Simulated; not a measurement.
`FC[BH][AlH2]` + NH₃ → `NBCF` + `[AlH3]` at 400 K and 1 bar (cleavage of the B–Al bond).

Gas-phase electronic energies from the program, PBE0-D4/def2-TZVP geometries. CCSD(T)/CBS is the MP2 limit (def2-TZVPP, def2-QZVPP) plus CCSD(T) − MP2 in def2-TZVPP, frozen cores. This one scheme is used for every species. One conformer a species, not always the lowest. Close contacts that the SMILES don't draw, and that count in the energies: Al···F 2.14 Å in `FC[BH][AlH2]`.

```
       species  CCSD(T)/CBS energy (Eh)  H − E (kJ/mol)  S (J/(mol·K))
`FC[BH][AlH2]`               -407.60180           172.1          342.5
           NH₃                -56.50880           104.2          203.1
        `NBCF`               -220.38912           209.0          315.0
      `[AlH3]`               -243.78045            63.6          220.9
```

H − E and S are ideal-gas, rigid-rotor, harmonic terms from PBE0-D4/def2-TZVP, for one conformer and one mirror image of each species. 1 Eh = 2625.50 kJ/mol, R = 8.31446 J/(mol·K).

Q: By hand: ΔE, ΔH, ΔS and ΔG.

A: ΔE = (-220.38912) + (-243.78045) − (-407.60180) − (-56.50880) = -0.05897 Eh = -154.8 kJ/mol. Δ(H − E) = 209.0 + 63.6 − 172.1 − 104.2 = -3.7, so ΔH = -158.5 kJ/mol. ΔS = 315.0 + 220.9 − 342.5 − 203.1 = -9.7 J/(mol·K). ΔG = -158.5 − 400 × (-9.7)/1000 = -154.6 kJ/mol.

Q: By hand: the equilibrium constant, and the temperature at which ΔG would vanish if ΔH and ΔS stayed fixed.

A: log₁₀ K = −ΔG/(RT ln 10) = 20.2. ΔG = 0 at ΔH/ΔS = 16340 K, far beyond where these terms or the molecules hold.

The number of gas molecules stays the same, so ΔS is small and ΔH decides. A doubt of 5 kJ/mol in ΔE shifts log₁₀ K by 0.7 here. Other conformers and mirror images would add mixing entropy, several J/(mol·K) or more a flexible species. These are equilibria of isolated gas molecules and say nothing of rates. Largest T1 diagnostic: 0.013 (customary marks: 0.02 for closed shells, 0.045 for open ones).

Wall times of runs on species here (4 to 9 atoms): PBE0-D4/def2-TZVPP single point (4 runs), 0.35 to 2.8 s each; CCSD(T)/def2-QZVPP single point (2 runs), 4.9 to 10 s each; PBE0-D4/def2-TZVP relaxation (4 runs), 1.1 to 24 s each; MP2/def2-QZVPP single point (2 runs), 16 to 19 s each; CCSD(T)/def2-TZVPP single point (4 runs), 0.85 to 70 s each; PBE0-D4/def2-TZVP vibrational analysis (4 runs), 6 s to 1.7 min each. They ran on 2 threads of various AMD EPYC and Arm Neoverse processors (where recorded). Some hosts were shared, so the times are rough. The program was a development build.
